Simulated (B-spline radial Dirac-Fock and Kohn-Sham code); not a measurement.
Scattering functions of Db

System: neutral dubnium in the configuration [Rn] 5f14 6d3 7s2 (predicted ground configuration).

Calculated with an atomic code on a B-spline grid, using Dirac-Fock orbitals of the configuration average with a finite nucleus. f₀ is the Fourier transform of the spherical electron density, S the Waller-Hartree incoherent function, and s = sin θ/λ.

| s (Å⁻¹) | f₀ | S |
| --- | --- | --- |
| 0 | 105.000 | 0.000 |
| 0.05 | 103.463 | 1.970 |
| 0.1 | 99.658 | 5.681 |
| 0.15 | 94.942 | 9.190 |
| 0.2 | 90.051 | 12.519 |
| 0.25 | 85.205 | 15.657 |
| 0.3 | 80.485 | 18.531 |
| 0.35 | 75.963 | 21.202 |
| 0.4 | 71.705 | 23.743 |
| 0.45 | 67.756 | 26.177 |
| 0.5 | 64.130 | 28.497 |
| 0.6 | 57.819 | 32.804 |
| 0.7 | 52.598 | 36.764 |
| 0.8 | 48.249 | 40.450 |
| 0.9 | 44.577 | 43.864 |
| 1 | 41.430 | 47.020 |
| 1.1 | 38.688 | 49.961 |
| 1.2 | 36.254 | 52.720 |
| 1.4 | 32.027 | 57.680 |
| 1.6 | 28.367 | 61.806 |
| 1.8 | 25.127 | 65.160 |
| 2 | 22.298 | 67.968 |
| 2.5 | 17.129 | 73.786 |
| 3 | 14.226 | 78.719 |
| 3.5 | 12.461 | 82.852 |
| 4 | 11.021 | 86.133 |
| 5 | 8.390 | 90.704 |
| 6 | 6.476 | 93.779 |

f₀ starts at the number of electrons, 105, and has fallen to half at s ≈ 0.70 Å⁻¹. The sum of ⟨r²⟩ over the electrons is 88.16 bohr². It fixes the forward electron scattering factor, f_e(0) = (a₀/3)Σ⟨r²⟩ = 15.551 Å.
